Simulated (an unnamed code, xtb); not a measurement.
One start relaxed at several levels (xtb for GFN2-xTB, else the unnamed code in def2-TZVP; correlated levels with the program's default frozen cores; the unnamed code runs unrestricted): BH2, start shape: bent 120.

```xyz
3

B     -0.1161    -0.2460    -0.2590
H      0.0065     0.8409    -0.5294
H      0.1095    -0.5949     0.7884
```
Charge 0, spin multiplicity 2.

Bonds are judged by distance (1.2 times the sum of covalent radii, 1.32 for bridging hydrogen, 1.5 where pieces are held stiffly; atoms across a flat four-ring of two O, N, S or halogen bridges, and doubly bridged s-block atoms, are not joined).

The multiplicity alone is fixed; the levels may sit in different spatial states.

| level | first stationary point | lowering from it (kcal/mol) | final structure | point group | B–H bonds (Å) | lowest mode (cm⁻¹) | rough cost (core-s, shared machine) |
|---|---|---|---|---|---|---|---|
| GFN2-xTB | minimum | 0.0 | same bonds, bent, 128° | C2v | 1.159 | 872 | - |
| HF | minimum | 0.0 | same bonds, bent, 128° | C2v | 1.184 | 1100 | 2 |
| MP2 | minimum | 0.0 | same bonds, bent, 129° | C2v | 1.186 | 1036 | 4 |
| CCSD(T) | minimum | 0.0 | same bonds, bent, 129° | C2v | 1.191 | 1014 | 20 |

GFN2-xTB: This xTB method has no spin polarisation; the multiplicity only sets the occupations.
HF: At the end point <S²> = 0.75.
MP2, CCSD(T): At the end point <S²> of the reference = 0.75.
